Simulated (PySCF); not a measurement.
The PySCF input:
```python
from pyscf import gto, scf, dft
from pyscf.prop import polarizability

mol = gto.Mole()
mol.atom = '''
    B     0.63016015    0.69553097   -0.00673031
    Br   -0.65351999   -0.70845424    0.00049872
    O     0.31611294    1.77672235   -0.72296485
    H     0.94539192    2.49728478   -0.74279122
    O     1.78376744    0.59968450    0.67095821
    H     1.97796385   -0.19029600    1.17504071
'''
mol.basis = '6-31g*'
mol.verbose = 4
mol.build()

mf = dft.RKS(mol)
mf.xc = 'camb3lyp'
mf.kernel()
alpha = mf.Polarizability().polarizability()[2, 2]
print('alpha_zz =', alpha)
```

Q: What does this run give for the number of basis functions, dipole moment, Mulliken (on the basis functions themselves) charges in atom order, polarisability along z?

A: 
The number of basis functions is 78 and the dipole moment is 2.52 D. The Mulliken (on the basis functions themselves) charges in atom order comes out as B1 0.47, Br2 -0.25, O3 -0.53, H4 0.43, O5 -0.55, H6 0.44 and the polarisability along z comes out as 23.7 bohr³.
